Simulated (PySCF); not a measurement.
B(H)2(Me)(HOMe) (C₂H₉BO), SMILES BC.CO (of its parts, which are bonded in the computed structure), neutral, multiplicity 1. Atoms are numbered in the order given.

```xyz
13

B      0.9962    -0.4683     0.2694
H      1.0366    -1.4310    -0.4845
H      2.0763     0.0852     0.4275
C      0.1246    -0.6539     1.6017
H     -0.0214     0.2788     2.1778
H      0.6758    -1.3359     2.2716
H     -0.8669    -1.1148     1.4489
C     -1.0767     0.3581    -1.1811
O      0.2243     0.6670    -0.6937
H     -1.8005     0.2589    -0.3591
H     -0.9879    -0.6024    -1.7018
H     -1.3967     1.1365    -1.8879
H      0.2215     1.5053    -0.2134
```

Geometry: PBE0-D3(BJ)/def2-SVP. The structure was generated by enumeration; whether it is a known compound was not checked.

The numbers are results of PBE0-D3(BJ)/def2-SVP (PySCF), not measurements.

No scaling factor is applied to the harmonic values.

### Question
List the normal modes with their intensities. (An estimate is asked for; the answer gives what the named calculation found.)

### Answer

```json
[
 {"mode": "1", "ν (cm⁻¹)": "77", "IR (km/mol)": "0.9", "moving atoms (share of kinetic energy)": "H 62 %, C 24 %, O 9 %"},
 {"mode": "2", "ν (cm⁻¹)": "162", "IR (km/mol)": "1.0", "moving atoms (share of kinetic energy)": "H 83 %, C 12 %"},
 {"mode": "3", "ν (cm⁻¹)": "218", "IR (km/mol)": "2.0", "moving atoms (share of kinetic energy)": "H 72 %, C 24 %"},
 {"mode": "4", "ν (cm⁻¹)": "250", "IR (km/mol)": "10.0", "moving atoms (share of kinetic energy)": "H 55 %, C 18 %, O 16 %, B 12 %"},
 {"mode": "5", "ν (cm⁻¹)": "343", "IR (km/mol)": "3.5", "moving atoms (share of kinetic energy)": "H 40 %, O 26 %, B 20 %, C 15 %"},
 {"mode": "6", "ν (cm⁻¹)": "479", "IR (km/mol)": "92.7", "moving atoms (share of kinetic energy)": "B 43 %, O 38 %, H 15 %"},
 {"mode": "7", "ν (cm⁻¹)": "595", "IR (km/mol)": "92.5", "moving atoms (share of kinetic energy)": "H 90 %"},
 {"mode": "8", "ν (cm⁻¹)": "653", "IR (km/mol)": "11.8", "moving atoms (share of kinetic energy)": "H 91 %"},
 {"mode": "9", "ν (cm⁻¹)": "796", "IR (km/mol)": "15.6", "moving atoms (share of kinetic energy)": "H 62 %, C 24 %, B 11 %"},
 {"mode": "10", "ν (cm⁻¹)": "916", "IR (km/mol)": "18.4", "moving atoms (share of kinetic energy)": "H 78 %, B 12 %"},
 {"mode": "11", "ν (cm⁻¹)": "941", "IR (km/mol)": "14.7", "moving atoms (share of kinetic energy)": "H 43 %, B 32 %, C 25 %"},
 {"mode": "12", "ν (cm⁻¹)": "1046", "IR (km/mol)": "43.1", "moving atoms (share of kinetic energy)": "H 61 %, C 23 %, B 9 %"},
 {"mode": "13", "ν (cm⁻¹)": "1058", "IR (km/mol)": "66.0", "moving atoms (share of kinetic energy)": "H 52 %, C 27 %, O 14 %"},
 {"mode": "14", "ν (cm⁻¹)": "1129", "IR (km/mol)": "112.6", "moving atoms (share of kinetic energy)": "H 84 %"},
 {"mode": "15", "ν (cm⁻¹)": "1155", "IR (km/mol)": "40.9", "moving atoms (share of kinetic energy)": "H 55 %, O 22 %, C 14 %, B 9 %"},
 {"mode": "16", "ν (cm⁻¹)": "1180", "IR (km/mol)": "15.2", "moving atoms (share of kinetic energy)": "H 81 %, B 13 %"},
 {"mode": "17", "ν (cm⁻¹)": "1185", "IR (km/mol)": "10.7", "moving atoms (share of kinetic energy)": "H 76 %, C 15 %"},
 {"mode": "18", "ν (cm⁻¹)": "1312", "IR (km/mol)": "38.6", "moving atoms (share of kinetic energy)": "H 72 %, C 25 %"},
 {"mode": "19", "ν (cm⁻¹)": "1356", "IR (km/mol)": "32.7", "moving atoms (share of kinetic energy)": "H 77 %, C 13 %, O 9 %"},
 {"mode": "20", "ν (cm⁻¹)": "1443", "IR (km/mol)": "3.3", "moving atoms (share of kinetic energy)": "H 96 %"},
 {"mode": "21", "ν (cm⁻¹)": "1446", "IR (km/mol)": "3.1", "moving atoms (share of kinetic energy)": "H 92 %"},
 {"mode": "22", "ν (cm⁻¹)": "1452", "IR (km/mol)": "6.2", "moving atoms (share of kinetic energy)": "H 95 %"},
 {"mode": "23", "ν (cm⁻¹)": "1472", "IR (km/mol)": "6.0", "moving atoms (share of kinetic energy)": "H 92 %"},
 {"mode": "24", "ν (cm⁻¹)": "1483", "IR (km/mol)": "10.7", "moving atoms (share of kinetic energy)": "H 97 %"},
 {"mode": "25", "ν (cm⁻¹)": "2463", "IR (km/mol)": "154.5", "moving atoms (share of kinetic energy)": "H 95 %"},
 {"mode": "26", "ν (cm⁻¹)": "2520", "IR (km/mol)": "229.1", "moving atoms (share of kinetic energy)": "H 89 %, B 11 %"},
 {"mode": "27", "ν (cm⁻¹)": "3021", "IR (km/mol)": "22.2", "moving atoms (share of kinetic energy)": "H 97 %"},
 {"mode": "28", "ν (cm⁻¹)": "3072", "IR (km/mol)": "22.8", "moving atoms (share of kinetic energy)": "H 97 %"},
 {"mode": "29", "ν (cm⁻¹)": "3100", "IR (km/mol)": "42.2", "moving atoms (share of kinetic energy)": "H 91 %, C 9 %"},
 {"mode": "30", "ν (cm⁻¹)": "3122", "IR (km/mol)": "22.0", "moving atoms (share of kinetic energy)": "H 91 %, C 9 %"},
 {"mode": "31", "ν (cm⁻¹)": "3177", "IR (km/mol)": "11.7", "moving atoms (share of kinetic energy)": "H 90 %, C 10 %"},
 {"mode": "32", "ν (cm⁻¹)": "3212", "IR (km/mol)": "1.0", "moving atoms (share of kinetic energy)": "H 90 %, C 10 %"},
 {"mode": "33", "ν (cm⁻¹)": "3848", "IR (km/mol)": "98.7", "moving atoms (share of kinetic energy)": "H 94 %"}
]
```
